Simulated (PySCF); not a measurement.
Computed with PBE0-D3(BJ)/def2-TZVP (PySCF 2.14.0). All species are isolated molecules in the gas phase. One relaxed conformer stands for a flexible species; it need not be the lowest. 

Reference species (SMILES): `[C](Cl)Cl` (excited triplet) (neutral, multiplicity 3).

The highest occupied spin orbital is -6.13 eV.

Changed species: `C=C[C]Cl` (triplet; the order of the spin states depends on the level; C–C–C–Cl torsion 0°) (X = vinyl, multiplicity 3; the reference has X = chloro, multiplicity 3).

Predict the effect on the highest occupied spin orbital.

the highest occupied spin orbital goes up by 0.14 eV, to -5.99 eV.
